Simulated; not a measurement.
`C[Se][GeH3]` + `[F][GaH2]` → `C[Se][GaH][F]` + GeH₄ at 400 K and 1 bar (formal exchange of groups at the Se–Ge bond).

Computed with an electronic-structure code on PBE0-D4/def2-TZVP structures; ΔE is electronic, products minus reactants. CCSD(T)/CBS is the MP2 limit (def2-TZVPP, def2-QZVPP) plus CCSD(T) − MP2 in def2-TZVPP, frozen cores. For Ga, Ge, Se outer-core shells are correlated without core-valence functions, which leaves a few kJ/mol of doubt a bond. Scalar relativity is left out up to krypton. One conformer a species, not always the lowest.

```json
{"species": "`C[Se][GeH3]`", "CCSD(T)/CBS energy (Eh)": "-4518.49012", "H − E (kJ/mol)": "189.6", "S (J/(mol·K))": "369.7"}
{"species": "`[F][GaH2]`", "CCSD(T)/CBS energy (Eh)": "-2024.95631", "H − E (kJ/mol)": "56.3", "S (J/(mol·K))": "268.5"}
{"species": "`C[Se][GaH][F]`", "CCSD(T)/CBS energy (Eh)": "-4464.97288", "H − E (kJ/mol)": "154.9", "S (J/(mol·K))": "388.7"}
{"species": "GeH₄", "CCSD(T)/CBS energy (Eh)": "-2078.49493", "H − E (kJ/mol)": "93.6", "S (J/(mol·K))": "231.8"}
```

H − E and S are ideal-gas, rigid-rotor, harmonic terms from PBE0-D4/def2-TZVP, for one conformer and one mirror image of each species. 1 Eh = 2625.50 kJ/mol, R = 8.31446 J/(mol·K).

Task: By hand: ΔE, ΔH, ΔS and ΔG.

Result: ΔE = (-4464.97288) + (-2078.49493) − (-4518.49012) − (-2024.95631) = -0.02138 Eh = -56.1 kJ/mol. Δ(H − E) = 154.9 + 93.6 − 189.6 − 56.3 = 2.6, so ΔH = -53.5 kJ/mol. ΔS = 388.7 + 231.8 − 369.7 − 268.5 = -17.7 J/(mol·K). ΔG = -53.5 − 400 × (-17.7)/1000 = -46.4 kJ/mol.

Task: By hand: the equilibrium constant, and the temperature at which ΔG would vanish if ΔH and ΔS stayed fixed.

Result: log₁₀ K = −ΔG/(RT ln 10) = 6.1. ΔG = 0 at ΔH/ΔS = 3023 K, far beyond where these terms or the molecules hold.

ΔH outweighs TΔS. A doubt of 5 kJ/mol in ΔE shifts log₁₀ K by 0.7 here. Other conformers and mirror images would add mixing entropy, several J/(mol·K) or more a flexible species. These are equilibria of isolated gas molecules and say nothing of rates. Largest T1 diagnostic: 0.014 (customary marks: 0.02 for closed shells, 0.045 for open ones).

Wall times of runs on species here (4 to 9 atoms): PBE0-D4/def2-TZVPP single point (4 runs), 0.7 to 3.6 s each on 2 to 4 threads; CCSD(T)/def2-QZVPP single point (2 runs), 7 to 33 s each on 2 threads, plus one NVIDIA H100 GPU for one of the runs; MP2/def2-QZVPP single point (2 runs), 20 to 21 s each on 4 threads; PBE0-D4/def2-TZVP vibrational analysis (4 runs), 17 s to 2.2 min each on 2 to 4 threads. The processor was Arm Neoverse V1 (where recorded). Some hosts and some GPUs were shared, so the times are rough. The program was a development build.
